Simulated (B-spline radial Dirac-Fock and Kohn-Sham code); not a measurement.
The computed values come from an atomic code on a B-spline grid: Dirac-Fock ΔSCF + Breit + QED. Free atoms and ions in their tabulated ground configurations, energies from the vacuum level.

Task: Order these levels by binding energy, lowest first.
A. Th⁶⁺ 3s
B. Bi 3d3/2
C. Au³⁺ 3p3/2
D. Po⁵⁺ 3d3/2
E. Os⁶⁺ 3s
F. Sr⁶⁺ 2s

Result: F (2322.9 eV), B (2697.1 eV), C (2796.6 eV), D (2861.0 eV), E (3153.6 eV), A (5266.4 eV).
